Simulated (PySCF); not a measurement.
This PySCF input asks for the NMR shieldings of SMILES C(#C)C[C@H]1CCCB1Br, C7H10BBr; the geometry comes from GFN2-xTB.

```python
import basis_set_exchange as bse
import numpy as np
from pyscf import gto, dft
from pyscf.prop import nmr

atoms = """
C     2.594880    1.493400   -0.311658
C     2.182267    0.370182   -0.322946
C     1.621969   -0.966433   -0.342655
C     0.107398   -0.933343   -0.060730
C    -0.231088   -0.430861    1.358389
C    -1.668602    0.090505    1.279874
C    -1.767198    0.805295   -0.080529
B    -0.761037    0.011577   -0.996804
Br   -0.593655    0.152702   -2.848840
H     2.982904    2.467909   -0.307180
H     1.803711   -1.405779   -1.328967
H     2.131219   -1.581202    0.405717
H    -0.258607   -1.966172   -0.154812
H     0.442663    0.392410    1.606190
H    -0.117881   -1.205912    2.116399
H    -1.911635    0.744929    2.116169
H    -2.363758   -0.751847    1.296676
H    -1.404989    1.834491    0.028144
H    -2.798363    0.887400   -0.429572
"""
names = dict.fromkeys(["C", "B", "Br", "H"], "pcSseg-1")
basis = {el: gto.basis.parse(bse.get_basis(n, elements=[el], fmt="nwchem")) for el, n in names.items()}
mol = gto.M(atom=atoms, basis=basis, charge=0, verbose=0)
mf = dft.RKS(mol, xc="PBE0")
mf.grids.level = 2
mf.grids.alignment = dft.numint.BLKSIZE   # the property module wants whole blocks of grid points
mf.conv_tol = 1e-9
mf.kernel()

calc = nmr.RKS(mf)   # GIAO
C = mf.mo_coeff
Co = C[:, mf.mo_occ > 0]
resp = mf.gen_response(singlet=True, hermi=2)
def vind(x):   # induced exchange potential for any number of trial vectors
    d = np.einsum("pi,xij,qj->xpq", C, 2 * x.reshape(-1, C.shape[1], Co.shape[1]), Co, optimize=True)
    return np.einsum("xpq,pi,qj->xij", resp(d - d.transpose(0, 2, 1)), C, Co, optimize=True).ravel()
mo1, _ = nmr.rhf.solve_mo1(calc, with_cphf=vind)
sigma = calc.kernel(mo1)
for i, s in enumerate(sigma):   # ppm
    print("%2d %-2s %9.2f" % (i, mol.atom_pure_symbol(i), np.trace(s) / 3))
```

**Question.** What does it print?

**Answer.** 
```
 0 C     111.54
 1 C      96.38
 2 C     165.35
 3 C     141.52
 4 C     151.59
 5 C     157.96
 6 C     150.89
 7 B       9.21
 8 Br   2212.93
 9 H      30.48
10 H      28.65
11 H      29.36
12 H      30.21
13 H      29.46
14 H      29.63
15 H      29.58
16 H      30.07
17 H      30.33
18 H      29.91
```

These numbers come from an equivalent density-fitted implementation of the same equations, which agrees with the script to about 0.01 ppm for H and up to a few tenths of a ppm for heavy atoms, so last digits may differ.

Relativistic effects, spin–orbit coupling among them, are left out; they matter for Br and for the light atoms bonded to it.

Size and cost of the density-fitted run: 227 basis functions, 2.4 min wall time on 1 thread of an Intel Xeon, shared host; peak memory 0.96 GiB.
